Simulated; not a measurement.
Question: Name a neutral molecule of C, Hf and H with size of the dipole moment (B3LYP/def2-TZVPP) between 0.00 and 0.30 D and HOMO energy (ωB97M-V/def2-TZVPP) between -10.65 and -10.35 eV (PBE0-D4/def2-TZVP geometry).

Answer: `C#[C][Hf]([C]#C)([C]#C)[C]#C` (0.00 D, -10.37 eV). Other molecules can fit too; these were computed, each in one conformer that needn't be the lowest.

B3LYP here is the variant with VWN-RPA as its local correlation; programs differ in this.

Wall time of a run on this molecule: PBE0-D4/def2-TZVP vibrational analysis, 4.4 min. It ran on one NVIDIA H100 GPU, with 2 threads of AMD EPYC 7R13. Shared host and GPU; development build.
